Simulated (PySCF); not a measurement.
## Two-dimensional NMR puzzle

Compound of formula C₅H₈O₄Si. Correlations simulated from computed shifts and the bond graph:

HSQC (one-bond C–H):
```csv
δH,δC
3.89,50.6
```

HMBC (two and three bonds, from the bond graph):
```csv
δH,δC
4.74,"98.5, 97.4, 50.6"
```

Carbons without hydrogens: δ 157.6, 98.5, 97.4.

- GFN2-xTB geometry
- shieldings: GIAO PBE0/pcSseg-1
- code: PySCF
- single conformer, no solvent model, no relativistic terms, rapidly exchanging positions averaged

Shifts are taken against calculated references (same method and geometry level): $^{1}$H, $^{13}$C against TMS.

Exchangeable hydrogens are left out of these lists.

**Question.** Which molecule is this?

**Answer.** `CO[SiH](C#CC(=O)O)OC`.

Structure with atom numbers: `[CH3:1][O:2][SiH:3]([C:4]#[C:5][C:6](=[O:7])[OH:8])[O:9][CH3:10]`; H(Xn) means a hydrogen on atom n.

1. δC 157.6 is C6, a carboxylic acid carbon.
2. δC 98.5 is C5, an alkyne carbon.
3. δC 97.4 is C4, an alkyne carbon.
4. δC 50.6 is C1/C10, a methyl carbon bonded to O (δH 3.89).
5. HMBC from δH 4.74 reaches the proton-free carbons C5, C4.

The shifts were computed for this structure.

OH/NH shifts are gas-phase values; hydrogen bonding in solution moves them, usually downfield. Shifts are as computed. Against solution values, carbons near 30 ppm lie about +3 ppm off and those near 130 ppm about +5 ppm. Of 1309 compounds with measured shifts, 239 miss one by over three times the rms of a fit or turn the order of signals round; such compounds aren't used in these exercises. Hydrogen bonding in solution deshields acid and N–H amide carbonyl carbons by as much as 10 ppm beyond these values.

The PBE0/pcSseg-1 NMR shielding run behind this (18 atoms in its input) took 52 s of wall time on one thread of Arm Neoverse V2, with a peak memory of 0.95 GiB. The host was shared with other jobs.
